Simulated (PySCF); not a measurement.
**Telling isomers of C5H9NO apart by NMR**

All values are calculated (PySCF): geometry from GFN2-xTB, shielding tensors at PBE0/pcSseg-1 (GIAO), spin–spin couplings from B3LYP/pcJ-1 (spin–dipole term left out of most H,H and C,H couplings). Isolated molecule, fast rotation and ring inversion assumed for equivalent nuclei, relativity neglected, one conformer.

Referencing at the same level of theory: TMS for ¹H (31.72 ppm), ¹³C (186.93 ppm). Multiplet labels drop J under 1 Hz and among equivalent protons, and merge close values. Unscaled 3J(H,H) run several per cent high. Where no couplings were computed, multiplicities follow the n + 1 count of equivalent neighbours, and m marks all less simple cases (inequivalent or close neighbours, rings, F or P nearby). Vicinal couplings that depend on rotamer populations or ring flexing (ring, CH–CH, X–H and H–F types) are those of the one conformer. Acid and N–H amide carbonyl carbons lie up to 10 ppm further downfield in solution (hydrogen bonding). Shifts are as computed. Against solution values, carbons near 30 ppm lie about +3 ppm off and those near 130 ppm about +5 ppm. Of 1211 compounds with measured shifts, 218 miss one by over three times the rms of a fit or turn the order of signals round; such compounds aren't used in these exercises. OH and NH positions are gas-phase values without hydrogen bonding to other molecules.

(1) Tabulate the signals of `CC(=O)N=C(C)C`, `CC(=O)NC1CC1` and their relative energies.

(2) What is the quickest way to tell CC(=O)N=C(C)C from CC(=O)NC1CC1?

Results:

(1) 
| SMILES | carbon types | δC | δH | E rel. (kcal/mol) |
| --- | --- | --- | --- | --- |
| CC(=O)N=C(C)C | 2×C 3×CH3 | 179.5, 164.7, 29.6, 27.2, 24.6 | 2.07 (s, 3H), 2.01 (s, 3H), 1.93 (s, 3H) | 0.0 |
| CC(=O)NC1CC1 | 1×C 1×CH 2×CH2 1×CH3 | 168.4, 25.0, 24.5, 7.3 | 3.84 (dtt, 1H), 3.63 (br, 1H), 1.84 (s, 3H), 0.71 (m, 2H), 0.16 (m, 2H) | 5.8 |

Energies are electronic energies at PBE0/pcSseg-1 on these geometries, without zero-point or thermal terms, each for the one conformer computed, which needn't be the lowest.

(2) Count the carbon signals: 5 against 4. The first has an amide carbonyl carbon (C) at 179.5 ppm, the second a three-membered-ring carbon (CH) at 25.0 ppm. Their most deshielded carbons lie at 179.5 and 168.4 ppm. In the proton spectra the most deshielded non-exchanging signals are 2.07 (s, 3H) and 3.84 (dtt, J = 11.4, 9.0, 4.9 Hz, 1H).

Wall times with 16 atoms in the input: PBE0/pcSseg-1 NMR shielding (2 runs), 20 to 36 s each; B3LYP/pcJ-1 indirect spin-spin coupling, 73 s. They ran on one thread of Arm Neoverse V2 (where recorded). The times give a sense of scale, and aren't a controlled comparison. Some hosts were shared with other jobs, which can slow a run.
